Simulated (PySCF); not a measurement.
Isomers C₆H₁₂OSi:

A. `[C@]1(C)([SiH3])[C@H](C(C)=O)C1`
B. `O=C[C@@H]1CCC[SiH2]C1`
C. SMILES [C@@H]1(C(=C)C)[SiH2][C@H]1OC

Spectrum 1. ¹H NMR (400 MHz, computed): δ 4.14 (s, 3H), 2.35 (s, 3H), 1.57 (m, 1H), 1.25 (s, 3H), 1.17 (m, 1H), 0.80 (m, 1H). ¹³C{¹H} NMR (computed): δ 217.4 (C), 36.2 (CH), 32.7 (CH2), 32.7 (CH3), 25.4 (CH3), 16.7 (C).

Spectrum 2. ¹H NMR (400 MHz, computed): δ 4.72 (br s, 1H), 4.06 (br s, 1H), 3.90 (m, 1H), 3.42 (s, 3H), 3.25 (m, 1H), 2.68 (m, 1H), 2.12 (s, 3H), 1.24 (m, 1H). ¹³C{¹H} NMR (computed): δ 157.7 (C), 106.7 (CH2), 71.6 (CH), 60.6 (CH3), 28.7 (CH3), 25.3 (CH).

Spectrum 3. ¹H NMR (400 MHz, computed): δ 9.55 (d, 1H), 4.26 (m, 1H), 4.23 (m, 1H), 2.30 (m, 1H), 1.90 (m, 1H), 1.69 (m, 1H), 1.49 (m, 1H), 1.06 (m, 1H), 1.01 (m, 1H), 0.76 (m, 1H), 0.66 (m, 1H), 0.65 (m, 1H). ¹³C{¹H} NMR (computed): δ 206.9 (CH), 52.2 (CH), 31.6 (CH2), 26.8 (CH2), 10.7 (CH2), 10.1 (CH2).

[PySCF 2.14: shielding tensors at PBE0/pcSseg-1 (GIAO); GFN2-xTB structure; fast rotation and ring inversion assumed for equivalent nuclei; in vacuum; relativity neglected; one conformer]

References, each an isolated molecule treated in the same way: TMS for ¹H (σ = 31.72 ppm) and ¹³C (σ = 186.93 ppm). Where no couplings were computed, multiplicities follow the n + 1 count of equivalent neighbours, and m marks all less simple cases (inequivalent or close neighbours, rings, F or P nearby). Shifts are as computed. Against solution values, carbons near 30 ppm lie about +3 ppm off and those near 130 ppm about +5 ppm. Of 1211 compounds with measured shifts, 218 miss one by over three times the rms of a fit or turn the order of signals round; such compounds aren't used in these exercises.

Task: Which spectrum belongs to which compound?

Result: 1–A, 2–C, 3–B.

- Spectrum 1 (A): 6 ¹³C signals; δC 217.4 is a ketone carbonyl carbon; δC 36.2 is a three-membered-ring carbon.
- Spectrum 2 (C): 6 ¹³C signals; δC 157.7 is a fully substituted alkene carbon; δC 106.7 is a terminal =CH2 carbon.
- Spectrum 3 (B): 6 ¹³C signals; δC 206.9 is an aldehyde carbonyl carbon; δC 52.2 is an sp3 CH α to a carbonyl.

Timing: 3 timed runs behind this (PBE0/pcSseg-1 NMR shielding; inputs of 20 atoms) needed 65 s to 2.2 min of wall time each, on one thread of Arm Neoverse N1 or Intel Xeon at 2.5 GHz. The hosts were shared, so the times are rough.
